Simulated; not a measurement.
S, 16 electrons, occupied as [Ne] 3s2 3p4 (the NIST ground configuration).

Calculated with a radial shooting solver on a logarithmic mesh with Libxc functionals: scalar-relativistic Kohn-Sham, SCAN, spin-polarised, spherical densities, finite nucleus; open shells are filled with parallel spins first; meta-GGA in the generalised Kohn-Sham scheme; Fermi nuclear charge, rms radius 3.2611 fm.

Energy parts (eV):
| part | energy |
|---|---|
| total | -10864.893 |
| kinetic | 10906.895 |
| electron-nucleus | -25901.726 |
| Hartree | 4829.929 |
| exchange-correlation | -699.991 |

Orbitals (lengths in bohr, moments of r in powers of bohr):
orbital  occ.  eigenvalue (eV)   <1/r>
1s up       1        -2419.376   15.66
1s down     1        -2418.991   15.66
2s up       1        -216.5589   3.081
2s down     1        -216.3415   3.077
2p up       3        -159.3809   2.963
2p down     3        -158.9506   2.960
3s up       1         -19.0267  0.8053
3s down     1         -16.5278  0.7970
3p up       3          -8.1357  0.6677
3p down     1          -5.8725  0.6454

The highest occupied level is 3p down at -5.873 eV. Spin moment in Bohr magnetons: 2. The density falls to 0.001 e/bohr^3 at r = 4.05 bohr. The spin density at the nucleus is 0.1775 e/bohr^3 (1s -0.2733, 2s 0.2798, 3s 0.1709). For comparison, the ionisation energy in NIST's Atomic Spectra Database is 10.360 eV (measured). In exact Kohn-Sham theory the highest level is minus the ionisation energy, but local and semilocal functionals leave it too shallow, through self-interaction and a potential that decays too fast; potentials with the right tail come closer. The electron density at the nucleus is 2950 e/bohr^3 (large components only).

Timing: the calculation behind this took 0.14 s on one thread (processor not recorded).
